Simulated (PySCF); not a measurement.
What does the PBE0-D3(BJ)/def2-SVP structure of InChI=1S/C7H8N2S/c1-8-6-4-5-7(10-3)9(6)2/h4-5H,2-3H3 look like in three dimensions?

```xyz
18
C7H8N2S angstrom
C     -4.203   -1.107    0.296
N     -3.027   -1.183    0.255
C     -1.675   -1.276    0.209
C     -0.838   -2.312    0.578
C      0.485   -1.882    0.322
C      0.406   -0.596   -0.195
S      1.630    0.535   -0.729
C      3.104   -0.445   -0.416
N     -0.909   -0.228   -0.263
C     -1.398    1.038   -0.747
H     -1.160   -3.267    0.985
H      1.394   -2.451    0.496
H      3.100   -1.367   -1.015
H      3.198   -0.688    0.652
H      3.955    0.179   -0.721
H     -2.492    1.048   -0.678
H     -0.995    1.865   -0.142
H     -1.105    1.191   -1.797
```

Orientation and origin are arbitrary. Atoms count from 1 in this order. Of the pairs four or more bonds apart, N2···H16 is among the closest relative to their van der Waals radii: 2.48 Å, 90 % of the sum of Bondi's values. N9 (pyrrole-type nitrogen) is planar (angles 126.4°, 125.4° and 108.2°, sum 360.0°, 0.00 Å off the plane of its three neighbours). The C–S distances run from 1.750 Å (C6–S7, drawn single) to 1.798 Å (S7–C8, drawn single), a spread of 0.048 Å. The C–C distances run from 1.381 Å (C3–C4, aromatic) to 1.414 Å (C4–C5, aromatic), a spread of 0.033 Å.

Bonds between heavy atoms (Å): C1≡N2 1.179, N2–C3 1.357, C3–C4 1.381, C4–C5 1.414, C5–C6 1.388, C6–S7 1.750, S7–C8 1.798, C6–N9 1.367, N9–C10 1.440, C3–N9 1.382.

Computed with PBE0-D3(BJ)/def2-SVP geometry optimisation, gas phase (PySCF 2.14.0).

Point group: Cs (tolerance 0.08 Å). Whether it is a minimum is left open (no frequencies). The numbers are those of one conformer (C5–C6–S7–C8 0°).

Hardware: an Intel Xeon 6975P-C with one thread, on a shared host. Cost: 64 s wall, 0.84 GiB resident at most. This is the geometry optimisation.
